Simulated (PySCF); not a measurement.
## Substituent chemical shifts

Parent skeleton `[CH3:1][CH2:2][CH2:3][SiH:4]([NH2:5])[NH:6][CH3:7]`; one hydrogen on atom 3 is replaced by X. Hydrogens on one atom are averaged.

- shieldings: GIAO PBE0/pcSseg-1
- structure optimised with GFN2-xTB
- run in PySCF
- fast rotation and ring inversion assumed for equivalent nuclei, one conformer, non-relativistic Hamiltonian, in vacuum

Scale: ¹³C, ²⁹Si, ¹H against TMS; ¹⁵N against NH3 (reference shieldings calculated alike).

Q: Give δ (ppm) for X = CHF2, CN, C2H5, F, CH3, OSiH3, OCH3, CH2OH, ethynyl.

A: 
```tsv
X	SMILES	C1	C2	C3	Si4	N5	N6	C7	H(C1)	H(C2)
CHF2	CC[C@@H](C(F)F)[Si@@H](N)NC	15.8	20.2	38.5	-25.1	19.5	38.1	30.0	1.05	1.71
CN	CC[C@@H](C#N)[Si@@H](N)NC	17.2	23.3	18.1	-26.8	24.8	29.8	31.2	1.28	1.52
C2H5	CCC(CC)[Si@@H](N)NC	17.7	28.3	33.0	-14.2	23.7	33.4	31.5	1.18	1.44
F	CC[C@@H](F)[Si@@H](N)NC	14.5	27.7	94.4	-24.9	9.6	21.2	30.6	1.20	1.60
CH3	CC[C@@H](C)[Si@H](N)NC	17.2	32.2	27.5	-16.2	7.5	18.4	29.4	1.08	1.41
OSiH3	CC[C@@H](O[SiH3])[Si@@H](N)NC	10.7	28.5	69.6	-30.0	28.2	35.9	29.5	1.01	1.77
OCH3	CC[C@@H](OC)[Si@H](N)NC	12.1	22.5	75.9	-32.1	19.5	36.2	29.4	1.13	1.73
CH2OH	CC[C@@H](CO)[Si@@H](N)NC	15.0	19.6	37.0	-15.5	18.2	23.0	30.8	0.98	1.58
ethynyl	C#C[C@@H](CC)[Si@@H](N)NC	13.7	27.0	20.3	-23.9	25.1	29.1	30.8	1.20	1.66
```

Q: Which position responds most, and to which substituents?

A: C3: from 18.1 ppm with CN to 94.4 ppm with F.

Experimental scales use liquid or dissolved standards, which lie at an offset from isolated NH3 (liquid NH3: subtract about 20 ppm).

Run times: 9 timed runs behind this (PBE0/pcSseg-1 NMR shielding; inputs of 21 to 27 atoms) needed 74 s to 2.4 min of wall time each (median 1.8 min), on one thread of Arm Neoverse N1. The hosts were shared with other jobs, which can slow a run.
